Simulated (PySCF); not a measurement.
CH6BNO2, SMILES NB(OC)O. Atoms are numbered in the order given.

```xyz
11

B     -0.0593    -0.5213     0.0000
O     -0.8560    -1.6359     0.0000
H     -0.3597    -2.4564     0.0000
O     -0.7316     0.6714     0.0000
C     -0.0592     1.8890     0.0000
H      0.5790     2.0175    -0.8953
H     -0.7988     2.7035     0.0000
H      0.5790     2.0175     0.8953
N      1.3601    -0.5835     0.0000
H      1.9477     0.2371     0.0000
H      1.8847    -1.4455     0.0000
```
Charge 0, spin multiplicity 1.

Geometry: PBE0-D3(BJ)/def2-SVP. Other conformers were not sampled.

Method: HF/def2-TZVP (PySCF).

ESP charges are fitted to the potential on shells at 1.4 to 2.0 van der Waals radii. Atomic charges (e):

| atom | IAO | meta-Löwdin | Löwdin | Mulliken | ESP fit |
|---|---|---|---|---|---|
| B1 | 0.70 | 0.61 | -0.98 | 0.64 | 1.01 |
| O2 | -0.63 | -0.60 | 0.14 | -0.55 | -0.83 |
| H3 | 0.37 | 0.35 | 0.20 | 0.33 | 0.47 |
| O4 | -0.51 | -0.48 | 0.28 | -0.43 | -0.38 |
| C5 | -0.10 | -0.02 | -0.29 | -0.13 | -0.21 |
| H6 | 0.10 | 0.07 | 0.10 | 0.09 | 0.10 |
| H7 | 0.14 | 0.11 | 0.11 | 0.12 | 0.13 |
| H8 | 0.10 | 0.07 | 0.10 | 0.09 | 0.10 |
| N9 | -0.70 | -0.58 | -0.01 | -0.67 | -1.24 |
| H10 | 0.27 | 0.24 | 0.18 | 0.25 | 0.44 |
| H11 | 0.27 | 0.23 | 0.17 | 0.24 | 0.43 |

Question: Give the Mayer and Wiberg (Löwdin basis) orders of the bonds. (The exact figures need the calculation; the answer reports its results.)

Answer: 
```
bond    Mayer  Wiberg
------  -----  ------
B1–O2    1.19    1.91
O2–H3    0.88    0.96
B1–O4    1.14    1.75
O4–C5    0.90    1.45
C5–H6    0.99    0.93
C5–H7    0.99    0.94
C5–H8    0.99    0.93
B1–N9    1.16    1.73
N9–H10   0.92    0.91
N9–H11   0.93    0.91
```
